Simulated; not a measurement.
Hs, configuration [Rn] 5f14 6d6 7s2 (the NIST ground configuration).

All-electron calculation, scalar-relativistic Kohn-Sham, PBEsol, spin-polarised, spherical densities, finite nucleus; open shells are filled with parallel spins first (spin-orbit coupling, left out, can overturn this in heavy ions); Fermi nuclear charge, rms radius 5.97 fm (estimated from 0.836 A^(1/3) + 0.57 fm). Program: a radial shooting solver on a logarithmic mesh with Libxc functionals.

Energy parts (eV):
| part | energy |
|---|---|
| total | -1156911.69 |
| kinetic | 1485587.52 |
| electron-nucleus | -3042760.74 |
| Hartree | 417324.97 |
| exchange-correlation | -17063.44 |

Orbitals (lengths in bohr, moments of r in powers of bohr; r(90%) holds 90 % of the orbital's charge):
| orbital | occ. | eigenvalue (eV) | r(90%) | <r^4> |
|---|---|---|---|---|
| 1s up | 1 | -174070.7 | 0.0199 | 7.850e-08 |
| 1s down | 1 | -174070.7 | 0.0199 | 7.850e-08 |
| 2s up | 1 | -34806.13 | 0.0696 | 9.801e-06 |
| 2s down | 1 | -34806.04 | 0.0696 | 9.801e-06 |
| 2p up | 3 | -26824.52 | 0.0717 | 0.00001108 |
| 2p down | 3 | -26824.43 | 0.0717 | 0.00001108 |
| 3s up | 1 | -9226.567 | 0.169 | 0.0003469 |
| 3s down | 1 | -9226.529 | 0.169 | 0.0003469 |
| 3p up | 3 | -7084.508 | 0.185 | 0.0004875 |
| 3p down | 3 | -7084.470 | 0.185 | 0.0004875 |
| 3d up | 5 | -5678.687 | 0.175 | 0.0003891 |
| 3d down | 5 | -5678.619 | 0.175 | 0.0003891 |
| 4s up | 1 | -2573.976 | 0.350 | 0.006537 |
| 4s down | 1 | -2573.896 | 0.350 | 0.006537 |
| 4p up | 3 | -1879.591 | 0.392 | 0.01020 |
| 4p down | 3 | -1879.517 | 0.392 | 0.01020 |
| 4d up | 5 | -1344.204 | 0.413 | 0.01242 |
| 4d down | 5 | -1344.116 | 0.413 | 0.01241 |
| 4f up | 7 | -831.7048 | 0.408 | 0.01163 |
| 4f down | 7 | -831.6219 | 0.408 | 0.01163 |
| 5s up | 1 | -637.7456 | 0.685 | 0.09791 |
| 5s down | 1 | -637.5571 | 0.685 | 0.09792 |
| 5p up | 3 | -409.1411 | 0.793 | 0.1748 |
| 5p down | 3 | -408.9752 | 0.793 | 0.1748 |
| 5d up | 5 | -217.9949 | 0.920 | 0.3125 |
| 5d down | 5 | -217.8263 | 0.919 | 0.3115 |
| 5f up | 7 | -42.9304 | 1.23 | 1.034 |
| 5f down | 7 | -42.5205 | 1.22 | 0.9985 |
| 6s up | 1 | -104.9262 | 1.45 | 1.962 |
| 6s down | 1 | -104.0752 | 1.44 | 1.922 |
| 6p up | 3 | -47.7943 | 1.86 | 5.306 |
| 6p down | 3 | -46.1637 | 1.85 | 5.168 |
| 6d up | 5 | -6.0056 | 3.19 | 47.68 |
| 6d down | 1 | -3.9271 | 3.41 | 65.32 |
| 7s up | 1 | -8.3790 | 4.00 | 111.6 |
| 7s down | 1 | -6.7156 | 4.24 | 141.1 |

The highest occupied level is 6d down at -3.927 eV. For comparison, the ionisation energy in NIST's Atomic Spectra Database is 7.6 eV (semi-empirical). In exact Kohn-Sham theory the highest level is minus the ionisation energy, but local and semilocal functionals leave it too shallow, through self-interaction and a potential that decays too fast; potentials with the right tail come closer.

Time and hardware: the run behind this took 6.8 s on one thread (processor not recorded).
